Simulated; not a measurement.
Ideal-gas functions of H$_{4}$O$_{2}$SiZn (`[OH][Zn][O][SiH3]`) at 500 K and 1 bar, from a frequency run at PBE0-D4/def2-TZVP.

Molar mass 129.51 g/mol, point group C1 (symmetry number 1), electronic degeneracy 1, moments of inertia 12.342, 356.177, 361.809 u Å². Harmonic wavenumbers (cm⁻¹, unscaled): 23, 43, 70, 164, 174, 468, 709, 725, 732, 792, 954, 959, 994, 1058, 2185, 2192, 2219, 3909.

Use S(trans) = R[1.5 ln M + 2.5 ln T − 1.1517]; rotational temperatures θ = 24.2544 K / I; S(rot) = R[ln(√π/σ · √(T³/θAθBθC)) + 1.5]; for each mode x = 1.438777 ν̃/T, S = R[x/(eˣ − 1) − ln(1 − e⁻ˣ)] and H = RT x/(eˣ − 1); 1 cm⁻¹ = 0.0119627 kJ/mol; R = 8.31446 J/(mol·K).

Task: By hand: the entropy, in J/(mol·K).

Result: Translation 180.3. Rotation: θ = 1.9652, 0.0681, 0.067 K, giving 114.3. Vibration, mode by mode: 30.89, 25.69, 21.65, 14.63, 14.15, 6.44, 3.69, 3.56, 3.50, 3.06, 2.12, 2.09, 1.93, 1.67, 0.11, 0.11, 0.10, 0.00, in all 135.4. Electronic 0.0. Sum 430.0 J/(mol·K).

Task: By hand: H − E and G − E in kJ/mol, counted from the electronic energy.

Result: Zero-point energy ½ × 18370 × 0.0119627 = 109.9; thermal vibration 27.9; translation, rotation and pV give 4 RT = 16.6. H − E = 154.4 kJ/mol, and G − E = 154.4 − 500 × 430.0/1000 = -60.6 kJ/mol.

Vibration gives 31 % of the entropy, 78.2 J/(mol·K) of it from the modes under 150 cm⁻¹: soft modes count most, and the harmonic formula is weakest for them. The sum counts one conformer and one mirror image; others add a mixing term.

Wall times of runs on this molecule (8 atoms): PBE0-D4/def2-TZVP relaxation, 67 s; PBE0-D4/def2-TZVP vibrational analysis, 68 s. They ran on 4 threads of Arm Neoverse V2. The hosts were shared, and the program was a development build.
